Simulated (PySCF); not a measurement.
**Dipole moment and polarisability of `C[Si@H]1C[Si@H](CCl)C1`**

C4H11ClSi2.
Structure used (GFN2-xTB), in Å, numbered top down from 1:
```
atom  x, y, z in Å
C1     2.8935   -0.0760   -0.0718
Si2    1.1793    0.5602   -0.5725
C3     0.0596   -0.7818   -1.3821
Si4   -1.2052   -0.6642    0.0478
C5    -2.8724    0.0818   -0.5150
Cl6   -2.5664    1.5850   -1.4200
C7    -0.0693    0.6210    0.8934
H8     2.8190   -0.9980    0.4963
H9     3.4143    0.6507    0.5426
H10    3.5097   -0.2715   -0.9430
H11    1.2824    1.8056   -1.3409
H12    0.5255   -1.7571   -1.4890
H13   -0.3323   -0.5129   -2.3585
H14   -1.5217   -1.8921    0.7895
H15   -3.5168    0.3447    0.3191
H16   -3.4223   -0.5772   -1.1812
H17    0.3392    0.2964    1.8460
H18   -0.5249    1.5917    1.0632
```

Level: PBE0/def2-SVPD (PySCF), static field, nuclei fixed, core orbitals frozen in the response. The polarisability tensor in these axes (au):

```
x   130.12   1.45   1.18
y     1.45 104.57  -5.41
z     1.18  -5.41  99.18
```

Problem. What are the eigenvalues, a third of the trace, and Δα (Δα² = ½Σ(αi − αj)² over the three pairs)?

Solution. Principal values 95.74, 107.90 and 130.23 au; mean 111.29 au = 16.49 Å³ = 18.35 × 10⁻⁴⁰ C²·m²/J; Δα = 30.30 au (27 % of the mean).

Problem. What is the dipole moment, and where does it point?

Solution. (0.43, -1.48, 0.94) D, 1.80 D in size, pointing from the negative to the positive side. Measured along this direction, the outermost atoms are Cl6 at the negative end and H8 at the positive end.

Problem. Give the eigenvalues of the traceless quadrupole moment Θ = ½Σq(3rr − r²1), origin at the centre of nuclear charge.

Solution. -6.41, 0.54, 5.87 D·Å. The values depend on the origin, since the dipole doesn't vanish. The electronic extent ⟨r²⟩ about the same centre is 1621 bohr², a root-mean-square distance of 2.38 Å for the 80 electrons.

Problem. Find the Langevin capture rate constant for NH4+ (18.034 u) meeting this molecule (150.009 u), k = 2.342 × 10⁻⁹ cm³/s × √(α in Å³ / reduced mass in u).

Solution. The reduced mass is 16.10 u, so k = 2.37 × 10⁻⁹ cm³/s. The formula leaves out the permanent dipole, which adds to the capture rate.

Problem. Orientational against electronic polarisability at 350 K (dilute gas, rigid molecules)?

Solution. In Gaussian units μ²/3kT = 22.31 Å³ against 16.49 Å³, a ratio of 1.35; the Debye molar polarisation (4π/3)N_A(α + μ²/3kT) is 97.9 cm³/mol, leaving out the vibrational part.

Problem. Along which axes do the principal values lie, and how far do the nuclei extend along each?

Solution. Largest value along (1.00, 0.05, 0.03), where the nuclei span 6.95 Å; middle along (-0.03, 0.85, -0.53), 4.19 Å; least along (-0.05, 0.53, 0.85), 4.02 Å. The response follows the extents in order.

Problem. Molar refractivity from α?

Solution. Lorentz–Lorenz: R = (4π/3)N_A α = 2.5225 cm³/(mol·Å³) × 16.49 Å³ = 41.6 cm³/mol, in the limit of long wavelengths.

One conformer (not necessarily the lowest) at the GFN2-xTB geometry, without solvent, vibrations or thermal averaging.

Cost: the TDDFT PBE0/def2-SVPD run behind this (18 atoms in its input) needed 78 s of wall time on one thread of Intel Xeon at 2.7 GHz, with a peak memory of 0.98 GiB. The host was shared with other jobs.
